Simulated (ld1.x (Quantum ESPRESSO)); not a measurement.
# Building the RRKJ potential for americium (LDA (PZ), scalar-relativistic).

Input for ld1.x (Quantum ESPRESSO) 7.5:

```
&input
   title='Am', zed=95., rel=1, dft='PZ', iswitch=3,
   config='[Rn] 5f7 6d0 7s2 7p0',
   nld=3, rlderiv=4.10, eminld=-6.0, emaxld=5.0, deld=0.02
 /
 &inputp
   pseudotype=2, tm=.false., lloc=-1, rcloc=2.00,
   nlcc=.false.,
   file_pseudopw='Am.UPF', file_wfcaegen='ae.wfc', file_wfcncgen='nc.wfc', file_beta='beta', file_chi='chi'
 /
3
6S  1  0   2.00   0.00  2.50  2.50  0.0
6P  2  1   6.00   0.00  2.70  2.70  0.0
6D  3  2   0.00   0.00  3.80  3.80  0.0
 &test
   configts(1)='6s2 6p6 6d0 7s2 7p0'
 /
```

Command:

```bash
ld1.x < Am.in > Am.out
```

Output (shortened: banner, matrices, multipoles, cross overlaps and the repeated all-electron block are left out):

```
Program LD1 v.7.5
     --------------------------- All-electron run ----------------------------

     Am
     scalar relativistic calculation

     atomic number is 95.00
     dft =PZ   lsd =0 sic =0 latt =0  beta=0.20 tr2=1.0E-14
     Exchange-correlation= PZ
                           (   1   1   0   0   0   0   0)
     mesh =1293 r(mesh) =  99.09937 a.u. xmin = -7.00 dx = 0.01250
     1 Ry =  13.60569312 eV, c = 137.03599908

     n l     nl                  e(Ry)          e(Ha)          e(eV)
     1 0     1S 1( 2.00)     -9229.1499     -4614.5750   -125568.9818
     2 0     2S 1( 2.00)     -1747.0608      -873.5304    -23769.9737
     2 1     2P 1( 6.00)     -1433.5085      -716.7543    -19503.8769
     3 0     3S 1( 2.00)      -445.5601      -222.7801     -6062.1543
     3 1     3P 1( 6.00)      -359.2791      -179.6396     -4888.2415
     4 0     4S 1( 2.00)      -115.5332       -57.7666     -1571.9090
     4 1     4P 1( 6.00)       -87.4067       -43.7034     -1189.2288
     3 2     3D 1(10.00)      -288.4051      -144.2026     -3923.9516
     5 0     5S 1( 2.00)       -25.9712       -12.9856      -353.3567
     5 1     5P 1( 6.00)       -17.1066        -8.5533      -232.7478
     4 2     4D 1(10.00)       -60.4970       -30.2485      -823.1032
     6 0     6S 1( 2.00)        -3.7535        -1.8767       -51.0689
     5 2     5D 1(10.00)        -8.1727        -4.0864      -111.1953
     4 3     4F 1(14.00)       -32.4176       -16.2088      -441.0644
     6 1     6P 1( 6.00)        -1.6924        -0.8462       -23.0262
     5 3     5F 1( 7.00)        -0.1973        -0.0986        -2.6838
     6 2     6D 1( 0.00)        -0.0995        -0.0498        -1.3541
     7 0     7S 1( 2.00)        -0.2994        -0.1497        -4.0731
     7 1     7P 1( 0.00)        -0.0736        -0.0368        -1.0007

     final scf error:  1.7E-15 reached in  33 iterations

     Etot =  -60750.988905 Ry,  -30375.494453 Ha, -826559.311964 eV

     Ekin =   72582.772756 Ry,   36291.386378 Ha,  987538.932140 eV
     Encl = -154877.506539 Ry,  -77438.753270 Ha,-2107215.825630 eV
     Eh   =   22515.203134 Ry,   11257.601567 Ha,  306334.944447 eV
     Exc  =    -971.458257 Ry,    -485.729128 Ha,  -13217.362922 eV

     normalization and overlap integrals

     s(1S/1S) =  1.000000  <r> =   0.0130  <r2> =    0.0002  r(max) =   0.0076
     s(2S/2S) =  1.000000  <r> =   0.0545  <r2> =    0.0035  r(max) =   0.0460
     s(2P/2P) =  1.000000  <r> =   0.0513  <r2> =    0.0032  r(max) =   0.0396
     s(3S/3S) =  1.000000  <r> =   0.1409  <r2> =    0.0227  r(max) =   0.1298
     s(3P/3P) =  1.000000  <r> =   0.1459  <r2> =    0.0247  r(max) =   0.1331
     s(4S/4S) =  1.000000  <r> =   0.3040  <r2> =    0.1043  r(max) =   0.2890
     s(4P/4P) =  1.000000  <r> =   0.3291  <r2> =    0.1229  r(max) =   0.3115
     s(3D/3D) =  1.000000  <r> =   0.1329  <r2> =    0.0206  r(max) =   0.1090
     s(5S/5S) =  1.000000  <r> =   0.6253  <r2> =    0.4370  r(max) =   0.5967
     s(5P/5P) =  1.000000  <r> =   0.7063  <r2> =    0.5600  r(max) =   0.6677
     s(4D/4D) =  1.000000  <r> =   0.3407  <r2> =    0.1335  r(max) =   0.3154
     s(6S/6S) =  1.000000  <r> =   1.3837  <r2> =    2.1415  r(max) =   1.2632
     s(5D/5D) =  1.000000  <r> =   0.8243  <r2> =    0.7718  r(max) =   0.7472
     s(4F/4F) =  1.000000  <r> =   0.3339  <r2> =    0.1301  r(max) =   0.2715
     s(6P/6P) =  1.000000  <r> =   1.7465  <r2> =    3.4480  r(max) =   1.5237
     s(5F/5F) =  1.000000  <r> =   1.3677  <r2> =    2.4250  r(max) =   0.9595
     s(6D/6D) =  1.000000  <r> =   3.6446  <r2> =   16.5171  r(max) =   2.4501
     s(7S/7S) =  1.000000  <r> =   4.0255  <r2> =   18.3991  r(max) =   3.3910
     s(7P/7P) =  1.000000  <r> =   6.2121  <r2> =   44.4658  r(max) =   5.1224

     ------------------------ End of All-electron run ------------------------

     --------------------- Generating NC pseudopotential ---------------------

      Generating local potential from pseudized AE potential:
      Matching radius rcloc =   2.0000

      Local pseudo, rcloc= 2.006 Estimated cut-off energy=     6.27 Ry

      Wfc   6S  rcut= 2.512  Estimated cut-off energy=       21.89 Ry
      This function has    0 nodes for 0 < r <    2.512

      Wfc   6P  rcut= 2.708  Estimated cut-off energy=       25.16 Ry
      This function has    0 nodes for 0 < r <    2.708

      Wfc   6D  rcut= 3.842  Estimated cut-off energy=       15.78 Ry
      This function has    0 nodes for 0 < r <    3.842

     ------------------- End of pseudopotential generation -------------------

     Computing logarithmic derivative in   4.11604
     Message from routine compute phi:
     negative determinant

      ld=  -0.112330 f2ae -0.138343 faenor  0.472882
     Computing logarithmic derivative in   4.11604
     Computing the partial wave expansion
     R is outside the sphere for l=    0 j= 0.00
     R is outside the sphere for l=    1 j= 0.00
     R is outside the sphere for l=    2 j= 0.00

     ---------------------- Testing the pseudopotential ----------------------

     Am
     scalar relativistic calculation

     atomic number is 95.00   valence charge is 10.00
     dft =PZ   lsd =0 sic =0 latt =0  beta=0.20 tr2=1.0E-14
     mesh =1293 r(mesh) =  99.09937 xmin = -7.00 dx = 0.01250

     n l     nl             e AE (Ry)        e PS (Ry)    De AE-PS (Ry)
     1 0     6S   1( 2.00)       -3.75350       -3.74167       -0.01183  !
     2 1     6P   1( 6.00)       -1.69240       -1.67978       -0.01261  !
     3 2     6D   1( 0.00)       -0.09952       -0.08989       -0.00963  !
     2 0     7S   1( 2.00)       -0.29937       -0.42431        0.12495  !
     3 1     7P   1( 0.00)       -0.07355       -0.06881       -0.00474

     eps = 6.3E-16  iter = 12

     Etot =  -60750.988905 Ry,  -30375.494453 Ha, -826559.311964 eV
     Etotps =   -65.158224 Ry,     -32.579112 Ha,    -886.522802 eV

     Ekin =      16.710828 Ry,       8.355414 Ha,     227.362394 eV
     Encl =    -137.551462 Ry,     -68.775731 Ha,   -1871.482979 eV
     Ehrt =      49.292393 Ry,      24.646197 Ha,     670.657177 eV
     Ecxc =      -8.269480 Ry,      -4.134740 Ha,    -112.512004 eV
     Epseu=      14.659496 Ry,       7.329748 Ha,     199.452610 eV

     ---------------------- End of pseudopotential test ----------------------
```

Generation and configuration tests took about 2.8 s on one core of a shared server CPU.
